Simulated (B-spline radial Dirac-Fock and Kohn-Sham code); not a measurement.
**Magnetic form factor of the 4f shell of No⁴⁴⁺**

System: the No⁴⁴⁺ ion, configuration [Kr] 4d10 4f12.

Model: Dirac-Fock densities. Program: a radial B-spline solver. ⟨j_K⟩ is the integral of the 4f radial density with the spherical Bessel function j_K(4πsr), s = sin θ/λ.

Hund's rules give S = 1, L = 5, J = 6 for 4f12, so g = 1.167, and the dipole approximation is F = ⟨j0⟩ + C₂⟨j2⟩ with C₂ = (2 − g)/g = 0.714.

```
s (Å⁻¹)    ⟨j0⟩    ⟨j2⟩    ⟨j4⟩    ⟨j6⟩  F (dipole)
      0  1.0000  0.0000  0.0000  0.0000      1.0000
   0.05  0.9984  0.0006  0.0000  0.0000      0.9989
    0.1  0.9936  0.0026  0.0000  0.0000      0.9954
   0.15  0.9856  0.0057  0.0000  0.0000      0.9897
    0.2  0.9745  0.0101  0.0000  0.0000      0.9818
   0.25  0.9605  0.0157  0.0001  0.0000      0.9717
    0.3  0.9436  0.0223  0.0002  0.0000      0.9595
   0.35  0.9240  0.0299  0.0004  0.0000      0.9454
    0.4  0.9019  0.0384  0.0006  0.0000      0.9293
   0.45  0.8774  0.0477  0.0010  0.0000      0.9115
    0.5  0.8509  0.0577  0.0014  0.0000      0.8920
    0.6  0.7922  0.0791  0.0029  0.0001      0.8487
    0.7  0.7279  0.1018  0.0050  0.0002      0.8006
    0.8  0.6597  0.1247  0.0081  0.0003      0.7488
    0.9  0.5897  0.1468  0.0121  0.0006      0.6946
      1  0.5196  0.1673  0.0170  0.0011      0.6391
    1.1  0.4510  0.1855  0.0230  0.0018      0.5834
    1.2  0.3851  0.2008  0.0298  0.0028      0.5286
    1.4  0.2659  0.2219  0.0455  0.0057      0.4244
    1.6  0.1675  0.2295  0.0625  0.0102      0.3314
```

Radial moments of the shell: ⟨r²⟩ = 0.08742, ⟨r⁴⟩ = 0.01236, ⟨r⁶⟩ = 0.002590 in powers of bohr.

Values without a named source are computed, but for edge energies of neutral atoms, which are taken from tables.
